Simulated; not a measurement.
Values are calculated unless marked as measured or tabulated.
Effect of the nuclear size on neutral astatine, [Hg] 6p5. Level of theory: Dirac Kohn-Sham, BLYP, spin-unpolarised, spherical densities, finite nucleus; open shells are shared between the two j in proportion to 2j + 1; Fermi nuclear charge, rms radius 5.5391 fm (a radial shooting solver on a logarithmic mesh with Libxc functionals). The rms radius is varied about that value; shifts are against it.

rms radius (fm)	total energy shift (eV)	density at nucleus (e/bohr^3)	1s1/2 shift (meV)	2s1/2 shift (meV)	5s1/2 shift (meV)	5p1/2 shift (meV)	6s1/2 shift (meV)	6p1/2 shift (meV)	6p3/2 shift (meV)
4.4811	-62.0	3.874e+06	-24500	-3840	-50.7	-0.032	-7.17	0.250	0.526
5.2234	-19.2	3.603e+06	-7600	-1190	-15.7	-0.012	-2.22	0.077	0.163
5.5391	0	3.505e+06	0.000	0.000	0.000	0.000	0.000	0.000	0.000
6.0155	30.1	3.371e+06	11900	1860	24.6	0.023	3.48	-0.121	-0.256
6.8574	86.5	3.168e+06	34200	5350	70.7	0.078	9.99	-0.346	-0.735

Slopes of the eigenvalues against <r^2> in GHz/fm^2, as finite differences over the two radii next to the reference (eigenvalue slopes, not the field-shift constants of lines): 1s1/2 530000, 2s1/2 83000, 5s1/2 1100, 5p1/2 0.952, 6s1/2 155, 6p1/2 -5.38, 6p3/2 -11.4.

Run times: 5 timed runs behind this needed 0.19 to 0.2 s of wall time each (median 0.19 s), on one thread (processor not recorded).
